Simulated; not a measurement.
All-electron atom: At XVI in [Xe] 4f14 5d2 (the NIST ground configuration). All-electron calculation, non-relativistic Kohn-Sham, LDA (Slater exchange, Perdew-Wang correlation), spin-unpolarised, spherical densities, point nucleus; relativity is left out, which matters for an element this heavy. Program: a radial shooting solver on a logarithmic mesh with Libxc functionals.

Normalised radial functions P(r) = r R(r), r in bohr:

r,4d,5s,5p
0.00229,0.0002,0.1201,0.0075
0.002624,0.0003,0.1335,0.0097
0.003006,0.0004,0.1476,0.0125
0.003444,0.0006,0.1624,0.0161
0.003946,0.0010,0.1775,0.0207
0.004521,0.0014,0.1925,0.0265
0.005138,0.0020,0.2060,0.0333
0.005886,0.0030,0.2190,0.0423
0.006744,0.0044,0.2298,0.0535
0.007726,0.0065,0.2370,0.0672
0.008852,0.0094,0.2395,0.0840
0.01014,0.0136,0.2356,0.1041
0.01162,0.0197,0.2237,0.1280
0.01331,0.0282,0.2018,0.1557
0.01525,0.0402,0.1685,0.1871
0.01747,0.0569,0.1225,0.2218
0.02002,0.0797,0.0635,0.2585
0.02275,0.1085,-0.0034,0.2933
0.02607,0.1489,-0.0841,0.3275
0.02986,0.2017,-0.1701,0.3550
0.03421,0.2691,-0.2542,0.3706
0.0392,0.3530,-0.3265,0.3681
0.04491,0.4537,-0.3750,0.3409
0.05145,0.5699,-0.3867,0.2834
0.05895,0.6968,-0.3501,0.1919
0.06753,0.8252,-0.2582,0.0674
0.07737,0.9408,-0.1126,-0.0830
0.08794,1.0201,0.0616,-0.2344
0.1007,1.0502,0.2605,-0.3832
0.1154,0.9994,0.4350,-0.4901
0.1322,0.8459,0.5394,-0.5237
0.1515,0.5781,0.5326,-0.4592
0.1736,0.2015,0.3923,-0.2880
0.1989,-0.2559,0.1289,-0.0272
0.2278,-0.7437,-0.2078,0.2776
0.261,-1.1960,-0.5338,0.5568
0.2991,-1.5448,-0.7509,0.7326
0.3426,-1.7378,-0.7777,0.7412
0.3894,-1.7571,-0.5966,0.5716
0.4461,-1.6179,-0.2101,0.2220
0.5111,-1.3575,0.2928,-0.2358
0.5856,-1.0371,0.7917,-0.7033
0.6709,-0.7184,1.1680,-1.0778
0.7686,-0.4480,1.3426,-1.2826
0.8806,-0.2489,1.2995,-1.2894
1.009,-0.1216,1.0858,-1.1253
1.156,-0.0514,0.7879,-0.8583
1.324,-0.0185,0.4945,-0.5705
1.505,-0.0059,0.2768,-0.3395
1.724,-0.0014,0.1267,-0.1674
1.976,-0.0003,0.0480,-0.0690
2.263,0.0000,0.0147,-0.0233
2.593,0.0000,0.0036,-0.0063
2.971,0.0000,0.0007,-0.0013

4d: eigenvalue -784.75 eV, 1 radial node at r = 0.185 bohr, <r> = 0.407 bohr, 90 % of the charge inside 0.603 bohr. 5s: eigenvalue -414.65 eV, 4 radial nodes at r = 0.0226, 0.0842, 0.210, 0.473 bohr, <r> = 0.833 bohr, 90 % of the charge inside 1.17 bohr. 5p: eigenvalue -372.81 eV, 3 radial nodes at r = 0.0719, 0.201, 0.478 bohr, <r> = 0.866 bohr, 90 % of the charge inside 1.22 bohr.

The calculation behind this took 0.13 s (wall time) on one thread (processor not recorded).
